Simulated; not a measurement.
An input meant for BCl₃ (charge 0, singlet; atoms displaced at random, 0.08 Å in each coordinate).

```yaml
crystal:
  periodic: [true, true, true]
  atoms:
    - {symbol: B, position_ang: [0.081069, 0.004770, -0.212264]}
    - {symbol: Cl, position_ang: [1.810758, -0.025626, -0.040590]}
    - {symbol: Cl, position_ang: [-0.906695, 1.649549, -0.019058]}
    - {symbol: Cl, position_ang: [-0.917622, -1.548300, 0.104325]}
basis:
  gaussian: {orbitals: def2-TZVPP}
hamiltonian: {xc: {name: HSE06}, dispersion: d3bj, pseudopotentials: {relativity: none}}
scf: {omitted_lower_state_checks: [starts]}
output: {forces: true}
```

```sh
$ dft run in.yaml --threads 2 --pin off --events-out ev --progress --plain --max-ram 4352MiB
```

Output, abridged:

```
Error: YAML parse error: error: line 2 column 3: crystal: missing field `lattice` (a structure is typed as `lattice` and `atoms`, a molecule's as `atoms` in Å alone, or read from a run's directory, `checkpoint`)
 --> <input>:2:3
1 | crystal:
2 |   periodic: [true, true, true]
3 |   atoms:
4 |     - {symbol: B, position_ang: [0.081069, 0.004770, -0.212264]}
```

In this input the species is marked periodic without a cell. The input was rejected before any iteration.

Time and hardware: the run behind this (4 atoms in its input) lasted 0.05 s of wall time on 2 threads of Intel Xeon Platinum 8259CL. The host was shared, and the program was a development build.
